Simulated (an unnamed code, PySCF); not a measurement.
Ge(H)(Me)2(OH) (C2H8GeO), SMILES [GeH]([CH3])([CH3])[OH]. Atoms are numbered in the order given.

```xyz
12

Ge     0.0153    -0.1046     0.2502
C      1.5389    -0.5142    -0.8963
C     -1.6636    -0.4780    -0.6695
O      0.0702     1.6142     0.7514
H      0.1017    -0.8555     1.5906
H      1.4809     0.0494    -1.8399
H      2.4808    -0.2551    -0.3916
H      1.5565    -1.5876    -1.1394
H     -2.5189    -0.1996    -0.0371
H     -1.7270     0.0867    -1.6122
H     -1.7389    -1.5501    -0.9072
H      0.0235     2.2207     0.0057
```

Geometry optimised at PBE0-D3(BJ)/def2-SVP. The structure was generated by enumeration, and PubChem lists no compound with its InChIKey, so it may never have been made. Other conformers were not sampled.

Two levels are set side by side: PBE-D3(BJ)/def2-SVP (unnamed code) and PBE0-D3(BJ)/def2-SVP (unnamed code). Each level has its own optimised geometry; the coordinates shown are those of the second. Frequencies come from the Hessian of PySCF at each geometry. Differences are taken from unrounded values.

| quantity | PBE0-D3(BJ) |
|---|---|
| mean bond length (Å) | 1.345 |
| bond Ge1–C2 (Å) | 1.950 |
| bond Ge1–C3 (Å) | 1.950 |
| bond Ge1–O4 (Å) | 1.791 |
| bond Ge1–H5 (Å) | 1.539 |
| bond C2–H6 (Å) | 1.101 |
| bond C2–H7 (Å) | 1.100 |
| bond C2–H8 (Å) | 1.101 |
| bond C3–H9 (Å) | 1.100 |
| bond C3–H10 (Å) | 1.101 |
| bond C3–H11 (Å) | 1.101 |
| bond O4–H12 (Å) | 0.962 |
| highest harmonic wavenumber (cm⁻¹) | 3912 |
| mean harmonic wavenumber (cm⁻¹) | 1382 |
| zero-point energy (kcal/mol) | 59.29 |

**Question.** What does PBE-D3(BJ) give, and how far is it from PBE0-D3(BJ)? (Estimate from the structure and the level; the computed values follow.)

**Answer.** 
```
quantity                            PBE-D3(BJ)  PBE-D3(BJ) minus PBE0-D3(BJ)
----------------------------------  ----------  ----------------------------
mean bond length (Å)                     1.357                         0.012
bond Ge1–C2 (Å)                          1.967                         0.017
bond Ge1–C3 (Å)                          1.967                         0.017
bond Ge1–O4 (Å)                          1.813                         0.022
bond Ge1–H5 (Å)                          1.551                         0.013
bond C2–H6 (Å)                           1.108                         0.008
bond C2–H7 (Å)                           1.107                         0.008
bond C2–H8 (Å)                           1.109                         0.008
bond C3–H9 (Å)                           1.107                         0.008
bond C3–H10 (Å)                          1.108                         0.008
bond C3–H11 (Å)                          1.109                         0.008
bond O4–H12 (Å)                          0.974                         0.012
highest harmonic wavenumber (cm⁻¹)        3734                          -179
mean harmonic wavenumber (cm⁻¹)           1337                           -45
zero-point energy (kcal/mol)             57.35                         -1.94
```

Exact exchange shortens and stiffens bonds; PBE has none. Differences between two approximate levels are no errors against the true value.
